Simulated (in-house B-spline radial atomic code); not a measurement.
**Ionising neutral uranium with different functionals**

Computed with a radial B-spline atomic code at the basis-set limit: four-component Dirac-Coulomb Hamiltonian, Fermi nucleus of rms radius 5.8571 fm, spin-restricted, spherical fractional occupations for the functionals. The ionisation energy is the difference of two self-consistent energies, [Rn] 5f3 6d1 7s2 → [Rn] 5f3 7s2, without Breit or QED terms; ε is the level of the shell that loses the electron (mean over j). The electron is taken from both j subshells in proportion to 2j + 1, so the result is a j average, not the step between ground levels.

Hybrids are left out here: with spherical fractional occupations of an open shell their exact exchange keeps a self-interaction that integer-occupation calculations don't have.

```tsv
method	rung	ΔSCF (eV)	-ε(6d) (eV)
LDA VWN5	LDA	5.59	2.50
relativistic LDA	LDA	5.61	2.51
LDA PW92	LDA	5.59	2.50
LDA exchange-only	LDA	4.56	1.58
PBE	GGA	5.41	2.35
PBEsol	GGA	5.45	2.37
BLYP	GGA	?	?
RPBE	GGA	5.35	2.30
PW91	GGA	5.46	2.39
BP86	GGA	5.55	2.48
AM05	GGA	5.38	2.31
OLYP	GGA	?	?
```

Problem. What does BLYP give?

Solution. ΔSCF 5.26 eV, and -ε(6d) = 2.19 eV.

Problem. What does OLYP give?

Solution. ΔSCF 5.15 eV, and -ε(6d) = 2.10 eV.

Problem. How do they compare with the NIST value?

Solution. NIST lists 6.194 eV (measured, ground level to ground level). Errors run from -1.63 to -0.58 eV. The correlated functionals all miss on the same side by more than they spread, so the cause is common to them (Breit-QED terms, spin polarisation, the choice among j levels, multiplet and fine-structure energies, or a listed next ion that isn't the cheapest removal here) and closeness doesn't rank the functionals.

Time and hardware: 12 timed runs behind this took 3.6 to 4.5 s of wall time each (median 4 s), on one thread (processor not recorded).
